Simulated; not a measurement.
`FC[SiH2][ZnH]` + CH₃OH → `C[O][ZnH]` + `FC[SiH3]` at 600 K and 1 bar (cleavage of the Zn–Si bond).

Isolated molecules relaxed with PBE0-D4/def2-TZVP; ΔE leaves out vibrations. CCSD(T)/CBS is the MP2 limit (def2-TZVPP, def2-QZVPP) plus CCSD(T) − MP2 in def2-TZVPP, frozen cores. This one scheme is used for every species. Scalar relativity is left out up to krypton. Each species was taken in one conformer, which may not be the lowest.

```json
{"species": "`FC[SiH2][ZnH]`", "CCSD(T)/CBS energy (Eh)": "-2208.27836", "H − E (kJ/mol)": "196.2", "S (J/(mol·K))": "433.6"}
{"species": "CH₃OH", "CCSD(T)/CBS energy (Eh)": "-115.61712", "H − E (kJ/mol)": "163.6", "S (J/(mol·K))": "277.3"}
{"species": "`C[O][ZnH]`", "CCSD(T)/CBS energy (Eh)": "-1893.99751", "H − E (kJ/mol)": "165.3", "S (J/(mol·K))": "357.2"}
{"species": "`FC[SiH3]`", "CCSD(T)/CBS energy (Eh)": "-429.90570", "H − E (kJ/mol)": "185.9", "S (J/(mol·K))": "352.4"}
```

H − E and S are ideal-gas, rigid-rotor, harmonic terms from PBE0-D4/def2-TZVP, for one conformer and one mirror image of each species. 1 Eh = 2625.50 kJ/mol, R = 8.31446 J/(mol·K).

Q: By hand: ΔE, ΔH, ΔS and ΔG.

A: ΔE = (-1893.99751) + (-429.90570) − (-2208.27836) − (-115.61712) = -0.00773 Eh = -20.3 kJ/mol. Δ(H − E) = 165.3 + 185.9 − 196.2 − 163.6 = -8.6, so ΔH = -28.9 kJ/mol. ΔS = 357.2 + 352.4 − 433.6 − 277.3 = -1.3 J/(mol·K). ΔG = -28.9 − 600 × (-1.3)/1000 = -28.1 kJ/mol.

Q: By hand: the equilibrium constant, and the temperature at which ΔG would vanish if ΔH and ΔS stayed fixed.

A: log₁₀ K = −ΔG/(RT ln 10) = 2.4. ΔG = 0 at ΔH/ΔS = 22231 K, far beyond where these terms or the molecules hold.

The number of gas molecules stays the same, so ΔS is small and ΔH decides. A doubt of 5 kJ/mol in ΔE shifts log₁₀ K by 0.4 here. Other conformers and mirror images would add mixing entropy, several J/(mol·K) or more a flexible species. Modes under 60 cm⁻¹, often nearly free rotors, make the harmonic entropy too high. These are equilibria of isolated gas molecules and say nothing of rates. Largest T1 diagnostic: 0.017 (customary marks: 0.02 for closed shells, 0.045 for open ones).

Wall-clock times of runs on species here (6 to 9 atoms): PBE0-D4/def2-TZVPP single point (4 runs), 1.2 to 2.5 s each on 2 to 4 threads; MP2/def2-QZVPP single point, 10 s on 2 threads; PBE0-D4/def2-TZVP relaxation (4 runs), 6 to 22 s each on 2 to 4 threads; CCSD(T)/def2-TZVPP single point (2 runs), 6.5 to 23 s each on 2 threads; PBE0-D4/def2-TZVP vibrational analysis (4 runs), 29 to 88 s each on 2 to 4 threads; CCSD(T)/def2-QZVPP single point, 87 s on 2 threads. They ran on AMD EPYC 7R13 or Arm Neoverse V2 (where recorded). Some hosts were shared with other jobs. The program was a development build.
